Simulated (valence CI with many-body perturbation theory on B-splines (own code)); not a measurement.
**Sensitivity of CI+MBPT for Pa20+**

Computed by valence CI with perturbative core correlation (CI+MBPT): three valence electrons over a frozen Dirac-Fock core [Xe] 4f14, a basis of 6 s, 6 p, 5 d, 5 f, 1 g functions for each j, with the one-electron correlation potential Σ1, the two-electron term Σ2, the three-electron term Σ3, Breit, model QED; selected CI, second order for the rest, scaled by the run's own slope (own B-spline code, finite nucleus).

No measured levels were compared; by estimate terms of the open shell hold to 2 to 4 % of their energy, and close levels can change places. Only levels of the ground parity were solved; by the run's estimate the other parity begins above the list, which can be wrong where configurations are misplaced.

The reference run has the lowest level (5d3/2^3) J=3/2 and an ionisation energy of 489.272 eV. Its largest variational space holds 2396 state functions.

Levels are named by their leading jj configuration (3d3/2^4 stands for four electrons in 3d with j = 3/2), which in mixed levels can hold well under half, so a name can repeat and another be missing. Letters in brackets count levels of one name in rising energy.

Changed runs:
A. selection threshold (hartree) 2e-08 → 1e-05
B. scale of Σ2 1 → 0.5
C. highest l in the core sums 6 → 7
D. Davidson tolerance 2e-05 → 0.03 (bad on purpose)

Excitation energies of the reference run in cm⁻¹, and shifts in cm⁻¹:

| Level | Reference | A | B | C | D |
| --- | --- | --- | --- | --- | --- |
| (5d3/2^2 5d5/2) J=5/2 [a] | 62655 | -0.5 | -130 | -3.1 | 0 |
| (5d3/2^2 5d5/2) J=3/2 | 73277 | -0.7 | +26 | +4.8 | 0 |
| (5d3/2^2 5d5/2) J=7/2 | 79648 | -0.5 | +316 | -9.4 | 0 |
| (5d3/2^2 5d5/2) J=9/2 | 81543 | 0 | +679 | -16 | 0 |
| (5d3/2^2 5d5/2) J=1/2 | 81868 | +1.0 | +111 | +8.4 | 0 |
| (5d3/2^2 5d5/2) J=5/2 [b] | 116675 | -0.6 | +350 | +6.1 | 0 |
| (5d3/2 5d5/2^2) J=7/2 [a] | 141919 | -0.2 | -191 | -20 | 0 |
| (5d3/2 5d5/2^2) J=9/2 | 149271 | +0.1 | +147 | -21 | 0 |
| (5d3/2 5d5/2^2) J=3/2 [a] | 156738 | -0.5 | -483 | -14 | 0 |
| (5d3/2 5d5/2^2) J=1/2 | 161354 | +0.5 | -417 | -12 | 0 |
| (5d3/2 5d5/2^2) J=5/2 [a] | 165443 | -0.6 | +406 | -0.3 | +0.2 |
| (5d3/2 5d5/2^2) J=11/2 | 166043 | +0.2 | +882 | -29 | 0 |
| Ionisation energy (eV) | 489.272 | -7.1e-05 | -0.544 | -0.016 | 0 |

Cost: 5 timed runs behind this needed 82 to 89 s of wall time each (median 84 s), on one thread of Arm Neoverse N1. The hosts were shared, so the times are rough.
